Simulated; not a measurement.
Reaction (formal hydrolysis of a Mo–Cl bond): `[CH3][Mo](=[NH])(=[NH])[Cl]` + H₂O → `[CH3][Mo](=[NH])(=[NH])[OH]` + HCl

Isolated molecules relaxed with PBE0-D4/def2-TZVP; ΔE leaves out vibrations. CCSD(T)/CBS adds triple-zeta CCSD(T) − MP2 to the extrapolated MP2 energy (def2 sets, frozen cores). This one scheme is used for every species. DFT in def2-TZVPP. Elements past krypton have def2 core potentials. For Mo outer-core shells are correlated without core-valence functions, which leaves a few kJ/mol of doubt a bond. Each species was taken in one conformer, which may not be the lowest.

```json
{"level": "LDA (SPW92)", "ΔE (kcal/mol)": "9.1", "difference from CCSD(T)/CBS": "-3.8"}
{"level": "r2SCAN0-D4", "ΔE (kcal/mol)": "11.6", "difference from CCSD(T)/CBS": "-1.3"}
{"level": "ωB97M-V", "ΔE (kcal/mol)": "10.2", "difference from CCSD(T)/CBS": "-2.7"}
{"level": "PBE-QIDH", "ΔE (kcal/mol)": "13.5", "difference from CCSD(T)/CBS": "0.6"}
{"level": "BLYP", "ΔE (kcal/mol)": "8.9", "difference from CCSD(T)/CBS": "-4.0"}
{"level": "CAM-B3LYP", "ΔE (kcal/mol)": "8.7", "difference from CCSD(T)/CBS": "-4.2"}
{"level": "MP2/def2-TZVPP", "ΔE (kcal/mol)": "16.2", "difference from CCSD(T)/CBS": "3.3"}
{"level": "CCSD/def2-TZVPP", "ΔE (kcal/mol)": "11.2", "difference from CCSD(T)/CBS": "-1.7"}
{"level": "HF/def2-QZVPP", "ΔE (kcal/mol)": "11.2", "difference from CCSD(T)/CBS": "-1.7"}
{"level": "CCSD/CBS(def2)", "ΔE (kcal/mol)": "12.6", "difference from CCSD(T)/CBS": "-0.3"}
{"level": "CCSD(T)/CBS", "ΔE (kcal/mol)": "12.9", "difference from CCSD(T)/CBS": "0"}
```

Largest T1 diagnostic among the species: 0.022, so the coupled-cluster value is less sure than usual.

From PBE to PBE0 (25 % exact exchange), in def2-TZVPP and without D4, ΔE moves by +1.2 kcal/mol. The D4 term adds +0.7 kcal/mol with B3LYP and +0.4 kcal/mol with PBE0; it sums over pairs of atoms, weighted by their polarisabilities, and B3LYP, whose exchange is more repulsive, gets the larger term. At CCSD(T), def2-SVP lies −3.0 kcal/mol from the extrapolated value and def2-TZVPP −1.4 kcal/mol.

B3LYP here is the variant with VWN-RPA as its local correlation; programs differ in this.

CCSD(T)/CBS has its own doubt, a few kJ/mol and more with outer-core shells, so smaller differences from it don't rank the levels.

Wall times of runs on species here (2 to 11 atoms): PBE0-D4/def2-TZVPP single point (4 runs), 0.2 to 2.9 s each on 2 to 4 threads; r2SCAN0-D4/def2-TZVPP single point (4 runs), 0.4 to 5.5 s each on 2 to 4 threads; CCSD(T)/def2-SVP single point (4 runs), 0.1 to 13 s each on 2 to 4 threads; wB97M-V/def2-TZVPP single point (4 runs), 0.55 to 12 s each on 2 to 4 threads; MP2/def2-QZVPP single point (2 runs), 15 to 22 s each on 4 threads; PBE0-D4/def2-TZVP vibrational analysis (4 runs), 0.8 s to 2.3 min each on 2 to 4 threads. They ran on Arm Neoverse V2 or Intel Xeon 6975P-C (where recorded). Some hosts were shared with other jobs. The program was a development build.
